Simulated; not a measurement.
# One elementary step

Start structure (CH8ClNSi, closed shell), relaxed at PBE0-D4/def2-TZVP:

```xyz
12
angstrom
Si -1.0856 -0.2142 -0.1014
C 0.1863 -1.4390 0.4961
H -0.9832 0.1685 -1.5263
H -1.3514 0.9245 0.8041
Cl -2.8860 -1.2935 -0.0354
H 1.5060 1.7611 0.5243
N 1.0227 1.5352 -0.3371
H -0.0763 -1.7708 1.5033
H 1.1929 -1.0229 0.5110
H 0.1741 -2.3175 -0.1530
H 1.7240 1.2837 -1.0237
H 0.5764 2.3848 -0.6619
```

The step: CH₅ClSi ([CH3][SiH2][Cl]) + NH₃ → SiNH₄Cl ([NH2][SiH2][Cl]) + CH₄; bonds formed: Si1–N7, C2–H6; bonds broken: Si1–C2, H6–N7. Program: an electronic-structure code. Basis: def2-TZVPP and def2-QZVPP. Cores are frozen in the correlated methods. Extrapolation: Hartree–Fock as exp(−7.88 √X), correlation as X^−2.97. Energies below are by CCSD(T) at an estimated basis limit (MP2 extrapolated from triple and quadruple zeta, plus CCSD(T) − MP2 in triple zeta).

(1) What are the electronic barrier and the energy of the step, from the start structure to the end structure? (Judge from chemistry; the value comes from the calculation.)

No T1 diagnostic of these runs exceeds 0.010.

Results:

(1) The calculation gives: Barrier 244.9 kJ/mol; step energy -50.1 kJ/mol (downhill); reverse barrier, their difference, 295.0 kJ/mol. Barrier and step energy count from the start structure, the reverse barrier from the end structure.

The saddle point: One imaginary mode of 1139i cm⁻¹.
| pair | start (Å) | saddle (Å) | end (Å) |
| --- | --- | --- | --- |
| Si1–N7 | 2.75 | 1.88 | 1.70 |
| C2–H6 | 3.46 | 1.29 | 1.09 |
| Si1–C2 | 1.86 | 2.21 | 4.60 |
| H6–N7 | 1.01 | 1.43 | 3.22 |

Zero-point energy (harmonic, PBE0-D4): ZPE is 242.6 kJ/mol at the start and 231.3 kJ/mol at the saddle, so the barrier goes from 244.9 to 233.5 kJ/mol.

Labels in which every atom is bracketed show which atoms are joined, not bond orders.

For scale, one of the runs: CCSD(T)/def2-TZVPP, 258 basis functions, launched by `dft run in.yaml --threads 4 --pin off --events-out ev --progress --plain --max-ram 9574MiB`. Hardware: 4 CPU threads of an Arm Neoverse V2, shared host. Wall time 110 s; peak host memory 5.7 GiB.
